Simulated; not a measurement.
Start from `[OH][AlH][SiH2][SeH]` and change one atom or group to get `C[SiH2][AlH][OH]`.

PBE0-D4/def2-TZVP geometries, multiplicity 1. Each molecule was computed in one conformer, which needn't be the lowest.

Scalar relativity is left out up to krypton.

```json
{"property": "LUMO energy (ωB97M-V/def2-TZVPP) / eV", "`[OH][AlH][SiH2][SeH]`": "0.09"}
{"property": "size of the dipole moment (B3LYP/def2-TZVPP) / D", "`[OH][AlH][SiH2][SeH]`": "2.55"}
{"property": "HOMO–LUMO gap (PBE0/def2-TZVPP) / eV", "`[OH][AlH][SiH2][SeH]`": "5.24"}
{"property": "HOMO–LUMO gap (B3LYP/def2-TZVPP) / eV", "`[OH][AlH][SiH2][SeH]`": "4.81"}
{"property": "HOMO energy (PBE/def2-TZVPP) / eV", "`[OH][AlH][SiH2][SeH]`": "-5.68"}
{"property": "HOMO energy (ωB97M-V/def2-TZVPP) / eV", "`[OH][AlH][SiH2][SeH]`": "-8.94"}
```

Task: Give the same properties after the change, and the shifts. (Estimate.)

Result: The calculation gave: 
```
                                        property  `C[SiH2][AlH][OH]`  shift
           LUMO energy (ωB97M-V/def2-TZVPP) / eV                0.40   0.31
size of the dipole moment (B3LYP/def2-TZVPP) / D                0.88  -1.67
            HOMO–LUMO gap (PBE0/def2-TZVPP) / eV                6.04   0.80
           HOMO–LUMO gap (B3LYP/def2-TZVPP) / eV                5.67   0.86
               HOMO energy (PBE/def2-TZVPP) / eV               -6.17  -0.49
           HOMO energy (ωB97M-V/def2-TZVPP) / eV               -9.28  -0.34
```

With PBE0 the HOMO falls by 0.48 eV and the LUMO rises by 0.32 eV, so the gap widens by about 0.80 eV. PBE moves the HOMO by -0.49 eV and ωB97M-V by -0.34 eV. Dipoles are sizes alone; their direction can turn.

B3LYP here is the variant with VWN-RPA as its local correlation; programs differ in this.

Spin–orbit coupling is left out; it splits and shifts lone-pair levels of the heavy atoms by tenths of an eV.

Positive LUMOs are unbound, so they and the gaps depend on the basis.

Wall times of runs on species here (9 to 11 atoms): PBE0-D4/def2-TZVPP single point (2 runs), 3.2 to 3.3 s each; B97M-V/def2-TZVPP single point (2 runs), 8.5 to 9 s each; wB97M-V/def2-TZVPP single point (2 runs), 11 to 12 s each; PBE0-D4/def2-TZVP relaxation (2 runs), 29 s to 1.9 min each; PBE0-D4/def2-TZVP vibrational analysis (2 runs), 2.2 to 2.4 min each. They ran on 2 to 4 threads of Arm Neoverse V2 or Intel Xeon Platinum 8488C. The hosts were shared with other jobs. The program was a development build.
